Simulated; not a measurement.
All-electron atom: the nobelium ion No3+ in [Xe] 4f14 5d10 5f13.25 6s1.75 6p6 (fractional occupations, a model configuration). All-electron calculation, scalar-relativistic Kohn-Sham, r2SCAN, spin-polarised, spherical densities, finite nucleus; open shells are filled with parallel spins first (spin-orbit coupling, left out, can overturn this in heavy ions); meta-GGA in the generalised Kohn-Sham scheme; Fermi nuclear charge, rms radius 5.9 fm (estimated from 0.836 A^(1/3) + 0.57 fm). Program: a radial shooting solver on a logarithmic mesh with Libxc functionals.

Radial electron density D(r) = 4 pi r^2 rho(r):

r (bohr),D(r) (e/bohr),spin D(r)
0.0008836,33.66,0.00208
0.00102,39.74,0.00243
0.001179,46.70,0.00282
0.001372,55.03,0.00328
0.001584,63.88,0.00375
0.00183,73.62,0.00423
0.002113,84.15,0.00472
0.002441,95.28,0.00519
0.002841,107.4,0.00561
0.003281,118.7,0.00591
0.00379,129.4,0.00606
0.004377,138.9,0.00600
0.005095,146.8,0.00565
0.005884,151.5,0.00503
0.006795,153.3,0.00412
0.007848,151.8,0.00300
0.009063,147.6,0.00180
0.01055,141.3,0.000717
0.01219,135.5,0.000202
0.01407,132.2,0.000536
0.01625,133.8,0.00198
0.01892,142.6,0.00474
0.02185,157.5,0.00810
0.02524,176.4,0.0112
0.02914,194.4,0.0128
0.03366,205.6,0.0117
0.03918,205.4,0.00753
0.04525,193.7,0.00249
0.05226,177.0,0.000296
0.06036,165.1,0.00548
0.07026,166.9,0.0217
0.08115,182.1,0.0453
0.09371,199.0,0.0718
0.1082,202.3,0.0993
0.125,184.7,0.134
0.1455,153.8,0.190
0.168,133.7,0.256
0.1941,135.1,0.301
0.2241,148.7,0.278
0.2609,151.9,0.170
0.3013,131.0,0.0548
0.348,96.34,0.0220
0.4019,67.77,0.113
0.4642,56.01,0.293
0.5404,55.71,0.516
0.6241,54.68,0.729
0.7207,47.76,0.931
0.8323,37.71,1.07
0.969,28.13,1.08
1.119,21.33,0.934
1.292,15.95,0.677
1.493,11.19,0.405
1.724,7.036,0.195
2.007,3.695,0.0677
2.318,1.688,0.0166
2.676,0.6375,0.00132
3.091,0.1945,-0.000967
3.598,0.04299,-0.000517
4.156,0.007882,-0.000149
4.799,0.001092,-0.0000294

D(r) has 5 maxima, at r = 0.00685, 0.0362, 0.103, 0.247, 0.567 bohr, and minima at 0.0145, 0.0643, 0.179, 0.495 bohr, inside which lie 1.80, 10.72, 30.34, 63.07 electrons.

Time and hardware: the calculation behind this took 0.34 s on one thread (processor not recorded).
